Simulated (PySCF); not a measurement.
Isomers of C2H10BOP. Level of theory: PBE0-D3(BJ)/def2-SVP geometry optimisation, gas phase in PySCF. Energies are electronic, without zero-point or thermal terms, for one conformer each. No frequencies were run at this level. Point groups hold within 0.08 Å.

Question: Rank from lowest to highest electronic energy at this level (kcal/mol).
A. `[CH3:1][O+:2]([CH3:3])[BH2-:4][PH2:5]` with C1–O2–B4–P5 164°, O2–B4–P5–H -109° and 154°
B. `[CH3:1][CH2:2][O:3][BH2-:4][PH3+:5]` with C1–C2–O3–B4 178°, C2–O3–B4–P5 -176°

Answer: B (0.0), A (22.6).

| SMILES | E (Eh) | E rel (kcal/mol) | dipole (D) | point group | A, B, C (MHz) |
| --- | --- | --- | --- | --- | --- |
| CCO[BH2-][PH3+] | -523.07430 | 0.0 | 3.66 | near Cs | 13218, 1381, 1300 |
| C[O+](C)[BH2-]P | -523.03829 | 22.6 | 5.03 | C1 | 7579, 1990, 1714 |

Q: How do the relative energies change in single points at B97-2/pcSseg-1 (no added dispersion term) on the same geometries?

A: 
| SMILES | PBE0-D3(BJ)/def2-SVP (kcal/mol) | B97-2/pcSseg-1 (kcal/mol) | shift |
| --- | --- | --- | --- |
| CCO[BH2-][PH3+] | 0.0 | 0.0 | 0.0 |
| C[O+](C)[BH2-]P | 22.6 | 23.5 | +0.9 |

Each column counts from its own lowest isomer. The order is unchanged; the largest shift is 0.9 kcal/mol.

Wall time of the runs with 15 atoms in the input: B97-2/pcSseg-1 NMR shielding (2 runs), 10 to 13 s each; PBE0-D3(BJ)/def2-SVP geometry optimisation (2 runs), 71 to 78 s each. They ran on one thread of various Arm Neoverse and Intel Xeon processors. Each time covers all that its run computed. The hosts were shared, so the times are rough.
